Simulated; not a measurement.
Consider the cleavage of the Si–B bond: `[SiH3]B1B[SiH2]1` + `[SiH3]C1=CN1` → `[SiH3]C1=CN1[SiH3]` + `B1B[SiH2]1`.

Computed with an electronic-structure code on PBE0-D4/def2-TZVP structures; ΔE is electronic, products minus reactants. CCSD(T)/CBS is the MP2 limit (def2-TZVPP, def2-QZVPP) plus CCSD(T) − MP2 in def2-TZVPP, frozen cores. DFT in def2-TZVPP. B3LYP here is the variant with VWN-RPA as its local correlation; programs differ in this.

`[SiH3]B1B[SiH2]1`:

```xyz
10

Si    0.092   -1.254    1.336
B     0.655   -0.009   -0.090
B     1.373    0.825   -1.101
Si   -0.768    0.969   -0.926
H     0.503   -2.644    0.999
H     0.728   -0.879    2.629
H    -1.384   -1.246    1.532
H     1.786    1.544   -1.940
H    -2.145    0.708   -0.434
H    -0.840    1.986   -2.006
```

`[SiH3]C1=CN1`:

```xyz
9

Si    1.123    0.793   -0.567
C    -0.320   -0.165    0.018
C    -1.505   -0.642    0.086
N    -0.594   -1.391    0.940
H     1.700    1.551    0.572
H     0.677    1.733   -1.625
H     2.150   -0.138   -1.098
H    -2.535   -0.699   -0.222
H    -0.696   -1.042    1.897
```

`[SiH3]C1=CN1[SiH3]`:

Z-matrix (Å, degrees):
```
Si
C 1 1.822
H 1 1.485 2 109.4
H 1 1.485 2 109.6 3 119.3
H 1 1.484 2 108.2 3 -120.1
C 2 1.282 1 164.7 3 138.3
N 2 1.611 1 136.7 3 -66.5
H 6 1.079 2 150.6 1 -16.2
Si 7 1.748 2 118.4 1 78.1
H 9 1.495 7 112.5 2 25.7
H 9 1.488 7 108.4 2 146.8
H 9 1.484 7 107.9 2 -94.8
```

`B1B[SiH2]1`:

```xyz
7

B     0.838    0.269   -0.965
B     0.321    1.268   -0.004
Si   -0.434   -0.577    0.362
H     1.202   -0.578   -1.700
H    -0.129    2.000    0.804
H    -0.486   -2.004   -0.039
H    -1.311   -0.378    1.542
```

Q: Is it downhill or uphill in electronic energy at CCSD(T)/CBS, and by how much? (Estimate.)

A: Computed: Downhill: ΔE = -4.0 kJ/mol.

Q: What do these levels give: ωB97X-V, B2PLYP, B3LYP, CCSD(T)/def2-TZVPP, HF/def2-QZVPP, HF/CBS(def2)? (Best estimate.)

A: The calculation gave: ωB97X-V -1.8, B2PLYP -7.9, B3LYP -7.1, CCSD(T)/def2-TZVPP -1.3, HF/def2-QZVPP -9.9, HF/CBS(def2) -10.1 kJ/mol.

Largest T1 diagnostic among the species: 0.015.

Wall-clock times of runs on species here (7 to 12 atoms): PBE0-D4/def2-TZVPP single point (4 runs), 1.6 to 7 s each on 2 to 4 threads; wB97X-V/def2-TZVPP single point (4 runs), 4.4 to 20 s each on 2 to 4 threads; MP2/def2-QZVPP single point (4 runs), 7 to 47 s each on 2 to 4 threads; PBE0-D4/def2-TZVP relaxation (4 runs), 7.5 to 61 s each on 2 to 4 threads; CCSD(T)/def2-TZVPP single point (4 runs), 9 s to 2.9 min each on 2 to 4 threads; PBE0-D4/def2-TZVP vibrational analysis (3 runs), 36 s to 4.7 min each on 2 threads. They ran on various Arm Neoverse processors. The hosts were shared, so the times are rough. The program was a development build.
